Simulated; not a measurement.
A set of 12 reactions (ligand exchange), with CCSD(T)/CBS values in kJ/mol:

```json
{"reaction": "`CC(F)(F)[SiH2]F` + `N[SiH3]` → `F[SiH2]N[SiH3]` + `CC(F)F`", "ΔE": "-116.0"}
{"reaction": "`[CH3][AlH][SiH3]` + H₂S → `[SiH3][AlH][SH]` + CH₄", "ΔE": "-131.9"}
{"reaction": "`O=C(S)N[SiH3]` + `CC(F)S` → `CC(F)S[SiH3]` + `NC(=O)S`", "ΔE": "4.0"}
{"reaction": "`C/C(O)=N\\[SiH3]` + `CNB[SiH3]` → `CN([SiH3])B[SiH3]` + `CC(=N)O`", "ΔE": "15.0"}
{"reaction": "`BC[SiH2]CF` + HCl → `BC[SiH2]Cl` + `CF`", "ΔE": "-117.3"}
{"reaction": "`COB(C)F` + `BNC` → `BN(C)B(C)F` + CH₃OH", "ΔE": "53.0"}
{"reaction": "`ClB1C[SiH]1[GeH3]` + `OC(O)O` → `OC(O)[O][GeH3]` + `ClB1C[SiH2]1`", "ΔE": "2.0"}
{"reaction": "`[NH2][GaH][O][SiH3]` + HBr → `[SiH3][O][GaH][Br]` + NH₃", "ΔE": "-86.9"}
{"reaction": "`CBNC` + `O[SiH](O)F` → `CBO[SiH](O)F` + CH₃NH₂", "ΔE": "12.8"}
{"reaction": "`C=C[SiH2]N` + `NCN` → `NCN[SiH2]N` + `C=C`", "ΔE": "-60.4"}
{"reaction": "`OB[Si](F)(F)Cl` + HCl → `F[Si](F)(Cl)Cl` + `BO`", "ΔE": "-113.4"}
{"reaction": "`B[SiH](Cl)Br` + `F[SiH2][SeH]` → `B[Se][SiH2]F` + `Cl[SiH2]Br`", "ΔE": "-107.7"}
```

Computed with an electronic-structure code on PBE0-D4/def2-TZVP structures; ΔE is electronic, products minus reactants. CCSD(T)/CBS is the MP2 limit (def2-TZVPP, def2-QZVPP) plus CCSD(T) − MP2 in def2-TZVPP, frozen cores. This one scheme is used for every species. Functionals use def2-TZVPP. B3LYP here is the variant with VWN-RPA as its local correlation; programs differ in this. For Br, Ga, Ge, Se outer-core shells are correlated without core-valence functions, which leaves a few kJ/mol of doubt a bond. Scalar relativity is left out up to krypton. One conformer a species, not always the lowest. Close contacts that the SMILES don't draw, and that count in the energies: Br···B 2.50 Å in `B[SiH](Cl)Br`.

**Question.** Give the mean, mean absolute and largest difference (level minus CCSD(T)/CBS, kJ/mol) for: PBE-D4, r2SCAN-D4, PBE0-D4, B3LYP-D4, ωB97X-V, B2PLYP, PBE, r2SCAN, B3LYP, HF/def2-TZVPP, SCS-MP2/def2-TZVPP, SCS-MP2/def2-QZVPP, HF/CBS(def2), CCSD/CBS(def2). (Best estimate.)

**Answer.** The program gave:
```
             level  mean  mean absolute  largest
            PBE-D4   6.9            9.4     22.2
         r2SCAN-D4   1.9            4.5     11.8
           PBE0-D4   3.3            6.2     13.8
          B3LYP-D4   1.7            3.4      6.5
           ωB97X-V   1.0            3.1     -6.5
            B2PLYP   0.4            2.4      8.5
               PBE   7.5            9.7     21.3
            r2SCAN   2.0            4.7     11.7
             B3LYP   2.9            3.9     13.7
     HF/def2-TZVPP  -8.0           12.1    -22.8
SCS-MP2/def2-TZVPP  -2.5            3.7    -12.5
SCS-MP2/def2-QZVPP  -3.0            3.9    -11.0
      HF/CBS(def2)  -8.3           12.6    -23.1
    CCSD/CBS(def2)  -0.7            1.3     -3.1
```

The largest T1 diagnostic in the set is 0.015, for `NC(=O)S` (customary mark 0.02).

CCSD(T)/CBS is a level of theory with its own doubt, and the functionals carry their triple-zeta basis error, so these figures describe this set and don't rank the functionals.

Wall-clock times of runs on species here (2 to 15 atoms): PBE-D4/def2-TZVPP single point (47 runs), 0.2 to 7 s each on 2 to 4 threads; B3LYP-D4/def2-TZVPP single point (47 runs), 0.25 to 11 s each on 2 to 4 threads; wB97X-V/def2-TZVPP single point (47 runs), 0.45 to 18 s each on 2 to 4 threads; CCSD(T)/def2-QZVPP single point (13 runs), 0.95 to 87 s each on 2 to 4 threads, plus one NVIDIA H100 GPU for 4 of the runs; PBE0-D4/def2-TZVP relaxation (47 runs), 0.6 s to 2.7 min each on 2 to 4 threads, plus one NVIDIA H100 GPU for 2 of the runs; PBE0-D4/def2-TZVP vibrational analysis (37 runs), 1.5 s to 5.3 min each on 2 to 4 threads, plus one NVIDIA H100 GPU for 2 of the runs. They ran on various AMD EPYC, Arm Neoverse and Intel Xeon processors (where recorded). Some hosts and some GPUs were shared with other jobs. The program was a development build.
